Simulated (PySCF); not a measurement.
C₈H₁₂FN.
Atom-mapped SMILES: `[CH2:1]=[CH:2][N:3]1[CH:4]=[CH:5][CH2:6][CH2:7][C@@H:8]1[CH2:9][F:10]` (hydrogens: H11, H12 on C1; H13 on C2; H14 on C4; H15 on C5; H16, H17 on C6; H18, H19 on C7; H20 on C8; H21, H22 on C9)

Method: PBE0-D3(BJ)/def2-SVP geometry optimisation, gas phase (PySCF).

Some entries are withheld.

```json
{"coordinate": "C1=C2", "value": "?"}
{"coordinate": "C2–N3", "value": "1.383 Å"}
{"coordinate": "N3–C4", "value": "1.387 Å"}
{"coordinate": "C4=C5", "value": "1.345 Å"}
{"coordinate": "C5–C6", "value": "?"}
{"coordinate": "C6–C7", "value": "?"}
{"coordinate": "C7–C8", "value": "1.527 Å"}
{"coordinate": "C8–C9", "value": "1.525 Å"}
{"coordinate": "C9–F10", "value": "1.373 Å"}
{"coordinate": "N3–C8", "value": "?"}
{"coordinate": "C1–H11", "value": "1.090 Å"}
{"coordinate": "C1–H12", "value": "1.091 Å"}
{"coordinate": "C2–H13", "value": "1.095 Å"}
{"coordinate": "C4–H14", "value": "1.091 Å"}
{"coordinate": "C5–H15", "value": "1.092 Å"}
{"coordinate": "C6–H16", "value": "1.107 Å"}
{"coordinate": "C6–H17", "value": "1.103 Å"}
{"coordinate": "C7–H18", "value": "1.099 Å"}
{"coordinate": "C7–H19", "value": "1.102 Å"}
{"coordinate": "C8–H20", "value": "1.101 Å"}
{"coordinate": "C9–H21", "value": "1.103 Å"}
{"coordinate": "C9–H22", "value": "1.103 Å"}
{"coordinate": "C1–C2–N3", "value": "128.6°"}
{"coordinate": "C2–N3–C4", "value": "122.9°"}
{"coordinate": "C2–N3–C8", "value": "120.0°"}
{"coordinate": "C4–N3–C8", "value": "117.1°"}
{"coordinate": "N3–C4–C5", "value": "123.8°"}
{"coordinate": "C4–C5–C6", "value": "122.2°"}
{"coordinate": "C5–C6–C7", "value": "?"}
{"coordinate": "C6–C7–C8", "value": "111.5°"}
{"coordinate": "C7–C8–C9", "value": "?"}
{"coordinate": "N3–C8–C7", "value": "110.6°"}
{"coordinate": "N3–C8–C9", "value": "?"}
{"coordinate": "C8–C9–F10", "value": "110.2°"}
```

Task: Estimate the withheld lengths and angles.

Result: 
- C1=C2 = 1.342 Å, drawn double (terminal =CH2 carbon to vinylic carbon bearing nitrogen); 0.12 Å below the sum of covalent radii, 1.46 Å.
- C5–C6 = 1.497 Å, drawn single (alkene CH carbon to allylic carbon); 0.01 Å above the sum of covalent radii, 1.49 Å.
- C6–C7 = 1.525 Å, drawn single (allylic carbon to ring CH2 carbon); 0.01 Å above the sum of covalent radii, 1.52 Å.
- N3–C8 = 1.453 Å, drawn single (enamine nitrogen to sp3 carbon bound to nitrogen); 0.02 Å below the sum of covalent radii, 1.47 Å.
- C5–C6–C7 = 110.6°, at the allylic carbon, inside a 6-membered ring; the outer atoms are 2.485 Å apart.
- C7–C8–C9 = 112.5°, at the sp3 carbon bound to nitrogen; the outer atoms are 2.539 Å apart.
- N3–C8–C9 = 108.9°, at the sp3 carbon bound to nitrogen; the outer atoms are 2.423 Å apart.

Radii are Cordero's, carbon taken as 0.76, 0.73 or 0.69 Å for four, three, and two or fewer neighbours.

Stationary, but not proved a minimum. The numbers are those of one conformer (C1–C2–N3–C4 -6°, C7–C8–C9–F10 54°, C2–N3–C4–C5 171°, C4–C5–C6–C7 -14°, C5–C6–C7–C8 43°, C6–C7–C8–C9 65°).

Cost: the PBE0-D3(BJ)/def2-SVP geometry optimisation behind this (22 atoms in its input) took 5.9 min of wall time on one thread (processor not recorded).
